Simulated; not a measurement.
Be+, 3 electrons, occupied as 1s1 2s1 3s1 (not the ground configuration). Calculated with a radial shooting solver on a logarithmic mesh with Libxc functionals: scalar-relativistic Kohn-Sham, LDA (Slater exchange, Perdew-Wang correlation), spin-polarised, spherical densities, point nucleus; open shells are filled with parallel spins first.

Local quantities along the radius. ELF = 1/(1 + alpha^2) is the electron localisation function; alpha = (tau - tau_W)/tau_unif compares the Pauli kinetic energy density with that of the uniform gas (summed over spins); r v_xc is r times the local exchange-correlation potential of spin up (hartree bohr); s = |grad rho|/(2 (3 pi^2)^(1/3) rho^(4/3)) is the reduced gradient; -r V(r) is the screened charge that the Kohn-Sham potential of spin up presents (atomic units). tau is taken from the large components.

r (bohr),ELF,alpha,r v_xc,s,-r V(r)
0.02985,1.000,0.00001726,-0.09718,0.5049,3.948
0.03825,1.000,0.00003056,-0.1218,0.5165,3.931
0.04902,1.000,0.00005540,-0.1517,0.5319,3.909
0.06282,1.000,0.0001035,-0.1874,0.5524,3.879
0.07986,1.000,0.0001964,-0.2277,0.5789,3.842
0.1023,1.000,0.0003993,-0.2748,0.6159,3.792
0.1311,1.000,0.0008646,-0.3262,0.6667,3.727
0.168,1.000,0.002031,-0.3789,0.7384,3.646
0.2153,1.000,0.005304,-0.4280,0.8419,3.548
0.276,1.000,0.01593,-0.4665,0.9966,3.431
0.3536,0.997,0.05736,-0.4856,1.235,3.292
0.4496,0.943,0.2451,-0.4784,1.583,3.136
0.5761,0.369,1.307,-0.4450,2.001,2.949
0.7382,0.042,4.773,-0.4140,1.718,2.756
0.946,0.090,3.186,-0.4463,0.5529,2.611
1.212,0.771,0.5453,-0.5287,0.4838,2.500
1.553,0.968,0.1817,-0.5861,0.9407,2.365
1.991,0.651,0.7329,-0.5752,1.576,2.179
2.531,0.049,4.402,-0.5205,1.802,1.972
3.243,0.058,4.020,-0.5404,0.4907,1.840
4.156,0.800,0.4998,-0.6355,0.5860,1.795
5.325,0.997,0.05899,-0.6538,1.438,1.713
6.824,1.000,0.009539,-0.5427,3.092,1.556
8.745,1.000,0.001967,-0.3504,7.485,1.352
11.21,1.000,0.0004574,-0.1686,22.95,1.169

On this mesh the ELF has minima near r = 0.84, 2.9 bohr, which separate the shells, and maxima near 1.6 (0.97).

Time and hardware: the calculation behind this needed 0.07 s of wall time on one thread (processor not recorded).
